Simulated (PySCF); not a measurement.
Isomers of C2H6OSi. Isolated molecules, 0 K electronic values unless said otherwise. One relaxed conformer stands for each flexible species; it need not be the lowest. Strings in code marks are SMILES. All members: neutral, multiplicity 1. Level: PBE-D3(BJ)/def2-TZVP // B3LYP-D3(BJ)/def2-TZVP (PySCF). Delta-SCF ions had no search for a lower state.  The removal energy is E(N − 1 electrons) − E(N electrons) at the parent's geometry; ε(HOMO) is measured against the vacuum level.

| species | −ε(HOMO) (eV) | vertical ionisation energy (Delta-SCF) (eV) |
|---|---|---|
| `CC(O)=[SiH2]` (Si–C–O–H torsion 17°) | 4.77 | 7.68 |
| `C=[Si](C)O` (C–Si–O–H torsion 0°) | 4.82 | 7.96 |
| `C=[SiH]CO` (C–Si–C–O torsion -4°, Si–C–O–H torsion -49°) | 5.50 | 8.52 |
| `O[SiH]1CC1` (H–O–Si–C torsion 31°) | 5.55 | 8.77 |
| `C[Si](C)=O` | 6.02 | withheld |
| `C[Si@@H]1CO1` | 6.14 | 9.57 |
| `C[C@@H]1O[SiH2]1` | 6.14 | 9.39 |
| `C=C[SiH2]O` (C–C–Si–O torsion -7°, C–Si–O–H torsion -69°) | 6.82 | 9.83 |

### Question
Fit vertical ionisation energy (Delta-SCF) = a + b·x to the 7 complete rows by least squares, with x = −ε(HOMO) in eV. Give a, b and the rms residual, and predict the withheld value.

### Answer
Means of the 7 rows: x̄ = 5.6771, ȳ = 8.8171 eV. Σ(x − x̄)² = 3.3397 and Σ(x − x̄)(y − ȳ) = 3.596, so b = 1.077 and a = ȳ − b·x̄ = 2.703 eV. The rms residual is 0.155 eV. At x = 6.02 the line gives 9.19 eV. The run for `C[Si](C)=O` gave 9.55 eV, so the line is off by 0.36 eV, more than twice the rms residual.

Codes: PySCF.
